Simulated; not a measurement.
Results of a calculation; reference values are marked as such.
Re, configuration [Xe] 4f14 5d5 6s2.

Level of theory: non-relativistic Kohn-Sham, exchange-only LDA, spin-polarised, spherical densities, point nucleus; open shells are filled with parallel spins first (spin-orbit coupling, left out, can overturn this in heavy ions); relativity is left out, which matters for an element this heavy (a radial shooting solver on a logarithmic mesh with Libxc functionals).

Energy parts (eV):
| part | energy |
|---|---|
| total | -429196.01 |
| kinetic | 429196.01 |
| electron-nucleus | -1022652.97 |
| Hartree | 172368.70 |
| exchange | -8107.75 |

Orbitals (lengths in bohr, moments of r in powers of bohr; <r^-3> diverges for s and p1/2):
| orbital | occ. | eigenvalue (eV) | <1/r> | <r> | <r^-3> |
|---|---|---|---|---|---|
| 1s up | 1 | -65512.85 | 74.41 | 0.02021 | - |
| 1s down | 1 | -65512.84 | 74.41 | 0.02021 | - |
| 2s up | 1 | -10802.99 | 17.46 | 0.08531 | - |
| 2s down | 1 | -10802.73 | 17.46 | 0.08531 | - |
| 2p up | 3 | -10364.67 | 17.50 | 0.07213 | 14790 |
| 2p down | 3 | -10364.46 | 17.50 | 0.07213 | 14790 |
| 3s up | 1 | -2478.262 | 6.723 | 0.2165 | - |
| 3s down | 1 | -2478.145 | 6.723 | 0.2165 | - |
| 3p up | 3 | -2273.759 | 6.677 | 0.2065 | 3173 |
| 3p down | 3 | -2273.641 | 6.677 | 0.2065 | 3173 |
| 3d up | 5 | -1891.220 | 6.604 | 0.1809 | 561.0 |
| 3d down | 5 | -1891.044 | 6.604 | 0.1809 | 560.9 |
| 4s up | 1 | -500.3747 | 2.908 | 0.4817 | - |
| 4s down | 1 | -500.1283 | 2.908 | 0.4817 | - |
| 4p up | 3 | -414.4315 | 2.817 | 0.4881 | 728.3 |
| 4p down | 3 | -414.1673 | 2.818 | 0.4880 | 728.4 |
| 4d up | 5 | -257.2297 | 2.623 | 0.5029 | 111.8 |
| 4d down | 5 | -256.9048 | 2.624 | 0.5025 | 111.9 |
| 4f up | 7 | -50.8061 | 2.207 | 0.5661 | 21.89 |
| 4f down | 7 | -50.2524 | 2.215 | 0.5621 | 22.05 |
| 5s up | 1 | -69.5713 | 1.156 | 1.141 | - |
| 5s down | 1 | -66.7415 | 1.168 | 1.131 | - |
| 5p up | 3 | -44.2837 | 1.038 | 1.260 | 107.8 |
| 5p down | 3 | -41.0945 | 1.051 | 1.248 | 111.4 |
| 5d up | 5 | -7.2481 | 0.7127 | 1.841 | 8.088 |
| 5d down | 0 | -3.6854 | 0.6907 | 1.963 | 7.801 |
| 6s up | 1 | -4.9158 | 0.3814 | 3.311 | - |
| 6s down | 1 | -3.2002 | 0.3271 | 3.845 | - |

The highest occupied level is 6s down at -3.200 eV. The configuration is held as typed, so some empty levels lie below it. The electron density at the nucleus is 3.017e+05 e/bohr^3. The density falls to 0.001 e/bohr^3 at r = 4.89 bohr.

Time and hardware: the run behind this took 0.4 s of wall time on one thread (processor not recorded).
